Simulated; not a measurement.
Reactions of `CCBCF`.

Computed with an electronic-structure code on PBE0-D4/def2-TZVP structures; ΔE is electronic, products minus reactants. CCSD(T)/CBS adds triple-zeta CCSD(T) − MP2 to the extrapolated MP2 energy (def2 sets, frozen cores). This one scheme is used for every species. DFT in def2-TZVPP. B3LYP here is the variant with VWN-RPA as its local correlation; programs differ in this. Elements past krypton have def2 core potentials. For Se, Sn outer-core shells are correlated without core-valence functions, which leaves a few kJ/mol of doubt a bond. Scalar relativity is left out up to krypton. One conformer a species, not always the lowest.

```tsv
reaction	B3LYP-D4 (kcal/mol)	HF/CBS(def2) (kcal/mol)	MP2/CBS(def2) (kcal/mol)	CCSD/CBS(def2) (kcal/mol)
`CCBCF` + NH₃ → `CCBCN` + H–F	0.5	2.3	-4.2	-2.1
`CCBCF` + `NB(O)Cl` → `OBCF` + `CCB(N)Cl`	-4.8	-3.3	-5.3	-4.8
`CCBCF` + H₂Se → `CCB[SeH]` + fluoromethane	-19.1	-18.1	-22.5	-20.2
`CCBCF` + `C=C[CH2][SnH3]` → `CC[BH][SnH3]` + `C=CCCF`	6.9	4.6	6.7	5.3
`CCBCF` + `COC(F)S` → `CCBS` + `COC(F)CF`	-29.0	-31.0	-31.0	-30.4
`CCBCF` + `N=C=CO` → `COC=C=N` + `CBCF`	7.2	5.4	9.4	8.6
`CCBCF` + NH₃ → `NBCF` + ethane	-35.6	-35.6	-34.6	-34.3
`CCBCF` → `BCC(C)F`	3.8	2.1	2.1	2.5
`CCBCF` + H₂ → `CBCC` + H–F	-25.1	-26.8	-30.4	-29.0
`CCBCF` + CH₃SH → `CCBSC` + fluoromethane	-22.4	-19.4	-24.6	-22.1
```

Q: Give the CCSD(T)/CBS values in the same order. (An estimate is asked.)

A: The calculation gave: -2.5, -5.2, -20.9, 5.5, -30.5, 8.8, -34.4, 2.3, -28.6, -23.2 kcal/mol.

Largest T1 diagnostic: 0.014, for `N=C=CO`.

Wall-clock times of runs on species here (2 to 15 atoms): PBE0-D4/def2-TZVPP single point (26 runs), 0.05 to 4.3 s each; PBE0-D4/def2-TZVP vibrational analysis (22 runs), 0.15 s to 13 min each. They ran on 2 to 4 threads of various AMD EPYC, Arm Neoverse and Intel Xeon processors (where recorded). Some hosts were shared, and the program was a development build.
